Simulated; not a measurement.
Reaction (formal exchange of groups at a C–C bond): `OCCCO` + `BC` → `CBCO` + `CCO`

Calculated with an electronic-structure code (gas phase, PBE0-D4/def2-TZVP geometries, no zero-point term in ΔE). CCSD(T)/CBS is the MP2 limit (def2-TZVPP, def2-QZVPP) plus CCSD(T) − MP2 in def2-TZVPP, frozen cores. This one scheme is used for every species. DFT in def2-TZVPP. HSE06 is defined as in plane-wave codes. Each species was taken in one conformer, which may not be the lowest.

| level | ΔE (kJ/mol) | difference from CCSD(T)/CBS |
| --- | --- | --- |
| HSE06-D4 | -42.9 | -6.6 |
| BLYP | -46.1 | -9.8 |
| r2SCANh | -43.4 | -7.1 |
| HSE06 | -44.0 | -7.7 |
| HF/def2-SVP | -27.2 | 9.1 |
| MP2/def2-SVP | -25.8 | 10.5 |
| CCSD/def2-SVP | -25.9 | 10.4 |
| CCSD/def2-TZVPP | -34.0 | 2.3 |
| SCS-MP2/def2-QZVPP | -33.2 | 3.1 |
| CCSD/CBS(def2) | -36.2 | 0.1 |
| CCSD(T)/CBS | -36.3 | 0 |

Largest T1 diagnostic among the species: 0.010.

From PBE to PBE0 (25 % exact exchange), in def2-TZVPP and without D4, ΔE moves by +3.6 kJ/mol. Leaving LDA and LC-ωPBE aside and taking each functional with its dispersion term where it has one, the values, not all of them listed here, spread over 9.5 kJ/mol, from PBE-D4 to ωB97X-V. At CCSD(T), def2-SVP lies +10.9 kJ/mol from the extrapolated value and def2-TZVPP +2.2 kJ/mol.

CCSD(T)/CBS has its own doubt, a few kJ/mol and more with outer-core shells, so smaller differences from it don't rank the levels.

Wall-clock times of runs on species here (7 to 13 atoms): PBE-D4/def2-TZVPP single point (4 runs), 1.5 to 2.8 s each; CCSD(T)/def2-SVP single point (4 runs), 0.81 to 8.5 s each; PBE0-D4/def2-TZVP relaxation (4 runs), 12 to 55 s each; PBE0-D4/def2-TZVP vibrational analysis (4 runs), 38 s to 2.9 min each. They ran on 2 to 4 threads of Arm Neoverse V1 or Arm Neoverse V2 (where recorded). Some hosts were shared with other jobs. The program was a development build.
